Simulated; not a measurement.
Species: Cr4+. Configuration: [Ar] 3d2.

Calculated with a radial shooting solver on a logarithmic mesh with Libxc functionals: scalar-relativistic Kohn-Sham, r2SCAN, spin-polarised, spherical densities, finite nucleus; open shells are filled with parallel spins first; meta-GGA in the generalised Kohn-Sham scheme; Fermi nuclear charge, rms radius 3.6452 fm.

Energy parts (eV):
| part | energy |
|---|---|
| total | -28491.545 |
| kinetic | 28785.298 |
| electron-nucleus | -66770.096 |
| Hartree | 10776.107 |
| exchange-correlation | -1282.855 |

Orbitals (lengths in bohr, moments of r in powers of bohr; r(90%) holds 90 % of the orbital's charge):
| orbital | occ. | eigenvalue (eV) | <r^4> | <1/r> | <r> | r(90%) |
|---|---|---|---|---|---|---|
| 1s up | 1 | -5964.390 | 0.00007620 | 23.88 | 0.06357 | 0.114 |
| 1s down | 1 | -5964.411 | 0.00007619 | 23.88 | 0.06357 | 0.114 |
| 2s up | 1 | -738.9745 | 0.01797 | 5.066 | 0.2925 | 0.454 |
| 2s down | 1 | -737.5930 | 0.01784 | 5.074 | 0.2921 | 0.453 |
| 2p up | 3 | -629.5902 | 0.01415 | 4.951 | 0.2599 | 0.426 |
| 2p down | 3 | -628.5329 | 0.01402 | 4.957 | 0.2594 | 0.425 |
| 3s up | 1 | -136.8920 | 1.208 | 1.611 | 0.8744 | 1.30 |
| 3s down | 1 | -133.5513 | 1.231 | 1.603 | 0.8776 | 1.30 |
| 3p up | 3 | -106.3131 | 1.583 | 1.491 | 0.9156 | 1.39 |
| 3p down | 3 | -102.9828 | 1.617 | 1.484 | 0.9196 | 1.40 |
| 3d up | 2 | -58.9935 | 3.126 | 1.241 | 1.013 | 1.65 |
| 3d down | 0 | -55.5148 | 3.260 | 1.235 | 1.019 | 1.66 |

The highest occupied level is 3d up at -58.993 eV. The electron density at the nucleus is 1.15e+04 e/bohr^3 (large components only). Summed over all electrons, <r^2> = 10.86 bohr^2, which gives a Langevin (diamagnetic) susceptibility term of -8.6 x 10^-6 cm^3/mol. The spin density at the nucleus is -0.495 e/bohr^3 (1s 0.018, 2s -1.393, 3s 0.879).

Time and hardware: the calculation behind this took 0.11 s of wall time on one thread (processor not recorded).
